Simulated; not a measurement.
A set of 12 reactions (redistribution), with CCSD(T)/CBS values in kJ/mol:

| reaction | ΔE |
| --- | --- |
| `[SiH3]N[SiH2]O[SiH3]` + `OB(F)Br` → `[SiH3]N[SiH2]Br` + `OB(F)O[SiH3]` | -38.2 |
| `CNB(C)N` + `[AlH2][CH2][SiH3]` → `CBNC` + `N[CH]([AlH2])[SiH3]` | 189.3 |
| `C[C@H]1N[Si@H]1C` + `[NH2][InH2]` → `CC1N[SiH2]1` + `C[NH][InH2]` | 91.1 |
| `[NH]=[W](=[NH])([NH2])[F]` + `N[SiH2]O[SiH2][SiH3]` → `[NH]=[W](=[NH])([NH2])[NH2]` + `F[SiH2]O[SiH2][SiH3]` | -25.2 |
| `[NH2][W](=[O])(=[O])[Cl]` + `[OH][InH][F]` → `[NH2][W](=[O])(=[O])[F]` + `[OH][InH][Cl]` | -54.2 |
| `[OH][Al]([Cl])[O][SiH3]` + `C[SiH](O)S` → `O[SiH]([SiH3])S` + `C[O][Al]([OH])[Cl]` | 227.9 |
| `CO[SiH](Cl)O[SiH3]` + `CC[SiH2]C#N` → `CO[SiH](Cl)C#N` + `CC[SiH2]O[SiH3]` | 30.6 |
| `N[SiH](Cl)Cl` + `N[SiH](F)[Si](N)(Cl)Cl` → `N[SiH](Cl)[Si](N)(Cl)Cl` + `N[SiH](F)Cl` | -13.6 |
| `NB(N)Cl` + `[F][Hf]([F])([F])[Br]` → `NB(Cl)Br` + `[NH2][Hf]([F])([F])[F]` | 110.7 |
| `C[O][Al]([F])[Br]` + `C[O][Sn][NH2]` → `[NH2][Al]([F])[Br]` + `C[O][Sn][O]C` | 12.0 |
| `CC[NH][GaH2]` + `P[SiH2]Cl` → `[PH2][GaH2]` + `CCN[SiH2]Cl` | -37.1 |
| `[SH][In]([Br])[Br]` + `[SiH3]SS` → `S[S][In]([Br])[Br]` + `[SiH3]S` | 8.2 |

Program: an electronic-structure code. Geometries: PBE0-D4/def2-TZVP. ΔE: electronic, gas phase. CCSD(T)/CBS is the MP2 limit (def2-TZVPP, def2-QZVPP) plus CCSD(T) − MP2 in def2-TZVPP, frozen cores. DFT in def2-TZVPP. B3LYP here is the variant with VWN-RPA as its local correlation; programs differ in this. Elements past krypton have def2 core potentials. For Br, Ga, Hf, In, Sn, W outer-core shells are correlated without core-valence functions, which leaves a few kJ/mol of doubt a bond. Scalar relativity is left out up to krypton. Each species was taken in one conformer, which may not be the lowest.

Q: Give the mean, mean absolute and largest difference (level minus CCSD(T)/CBS, kJ/mol) for: PBE-D4, r2SCAN-D4, PBE0-D4, B3LYP-D4, ωB97M-V, r2SCAN, B3LYP, HF/def2-TZVPP, MP2/def2-TZVPP, SCS-MP2/def2-TZVPP, CCSD/def2-TZVPP, CCSD(T)/def2-TZVPP, HF/CBS(def2), CCSD/CBS(def2). (Estimate.)

A: The calculation gave: 
| level | mean | mean absolute | largest |
| --- | --- | --- | --- |
| PBE-D4 | -3.4 | 7.2 | -32.9 |
| r2SCAN-D4 | 0.5 | 4.0 | 15.9 |
| PBE0-D4 | -1.9 | 4.8 | -20.9 |
| B3LYP-D4 | -1.7 | 4.3 | 11.7 |
| ωB97M-V | 0.2 | 3.5 | 12.7 |
| r2SCAN | 0.5 | 4.1 | 15.5 |
| B3LYP | -1.8 | 4.6 | -10.1 |
| HF/def2-TZVPP | -0.1 | 8.9 | -24.2 |
| MP2/def2-TZVPP | 2.2 | 3.4 | 11.8 |
| SCS-MP2/def2-TZVPP | 0.9 | 2.3 | 8.4 |
| CCSD/def2-TZVPP | -0.3 | 2.0 | -8.4 |
| CCSD(T)/def2-TZVPP | -0.2 | 1.5 | -3.4 |
| HF/CBS(def2) | 0.4 | 9.2 | 25.0 |
| CCSD/CBS(def2) | 0.0 | 1.7 | -4.9 |

The largest T1 diagnostic in the set is 0.022, for `[NH2][W](=[O])(=[O])[F]` (customary mark 0.02).

CCSD(T)/CBS is a level of theory with its own doubt, and the functionals carry their triple-zeta basis error, so these figures describe this set and don't rank the functionals.

Wall times of runs on species here (5 to 15 atoms): PBE-D4/def2-TZVPP single point (48 runs), 1.1 to 11 s each on 2 to 4 threads, plus one NVIDIA H100 GPU for 6 of the runs; B3LYP-D4/def2-TZVPP single point (48 runs), 1.5 to 17 s each on 2 to 4 threads, plus one NVIDIA H100 GPU for 6 of the runs; B97M-V/def2-TZVPP single point (37 runs), 2.8 to 19 s each on 2 to 4 threads; CCSD(T)/def2-QZVPP single point (2 runs), 10 to 13 s each on one NVIDIA H100 GPU, with 2 threads; PBE0-D4/def2-TZVP relaxation (48 runs), 7.5 s to 4 min each on 2 to 4 threads, plus one NVIDIA H100 GPU for 7 of the runs; PBE0-D4/def2-TZVP vibrational analysis (37 runs), 28 s to 5.7 min each on 2 to 4 threads, plus one NVIDIA H100 GPU for one of the runs. They ran on various AMD EPYC, Arm Neoverse and Intel Xeon processors (where recorded). Some hosts and some GPUs were shared, so the times are rough. The program was a development build.
